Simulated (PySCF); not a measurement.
# How the method moves the proton affinities of methallyl alcohol

Structure: `C=C(C)CO` (C4H8O). Numbering: `[CH2:1]=[C:2]([CH3:3])[CH2:4][OH:5]`

All levels share the GFN2-xTB structures and the GFN2-xTB thermal terms; only the single-point energies (PySCF) change. Values are proton affinities (298 K, kJ/mol).

| level | C1 | O5 |
| --- | --- | --- |
| ωB97M-D3(BJ)/6-31G | 833 | 803 |
| ωB97X-D3(BJ)/def2-TZVP | 839 | 794 |

The widest spread is that of O5: 9 kJ/mol, from 794 to 803.

Note: protonation at a multiple bond is drawn as the open cation; a hydrogen-bridged form may lie lower, and the ion may have rearranged by a hydride shift.

---

`N[SiH2]F` (FH4NSi): proton affinities at several levels

Non-hydrogen atoms are numbered in `[NH2:1][SiH2:2][F:3]`.

All levels share the PBE0-D3(BJ)/def2-SVP structures and the PBE0-D3(BJ)/def2-SVP thermal terms; only the single-point energies (PySCF) change. Values are proton affinities (298 K, kJ/mol).

```jsonl
{"level": "ωB97X-D3(BJ)/6-31+G* (grid 2, conv 1e-06)", "N1": "838"}
{"level": "ωB97X-D3(BJ)/def2-TZVP", "N1": "840"}
```

The spread: 2 kJ/mol, from 838 to 840.

Caveats: protonation of a hydridic H, with loss of H₂, was not considered.

---

## Level of theory and proton affinities: `C=CP(C)(C)=N` (C4H10NP)

Non-hydrogen atoms are numbered in `[CH2:1]=[CH:2][P:3]([CH3:4])([CH3:5])=[NH:6]`.

All levels share the PBE0-D3(BJ)/def2-SVP structures and the GFN2-xTB thermal terms; only the single-point energies (PySCF) change. Values are proton affinities (298 K, kJ/mol).

```
                 level    N6
M06/def2-TZVP (grid 3)  1042
B3LYP-D3(BJ)/def2-TZVP  1054
```

The spread: 12 kJ/mol, from 1042 to 1054.

---

## How the method moves the proton affinities of `F/C=C/Br` (C2H2BrF)

Numbering: `[F:1]/[CH:2]=[CH:3]/[Br:4]`

All levels share the PBE0-D3(BJ)/def2-SVPD structures and the GFN2-xTB thermal terms; only the single-point energies (PySCF) change. Values are proton affinities (298 K, kJ/mol).

| level | C2 | Br4 |
| --- | --- | --- |
| LC-ωPBE/aug-pcseg-1 (grid 3) | 671 | 633 |
| B3LYP-D3(BJ)/def2-TZVP | 687 | 647 |

The widest spread is that of C2: 16 kJ/mol, from 671 to 687.

Caveats: atoms from Ga to Kr are treated without relativity.

Time and hardware: 8 timed runs behind this (inputs of 6 to 16 atoms) took 3.6 s to 13 min of wall time each (median 2.1 min), on one thread of various AMD EPYC and Intel Xeon processors. The hosts were shared with other jobs.
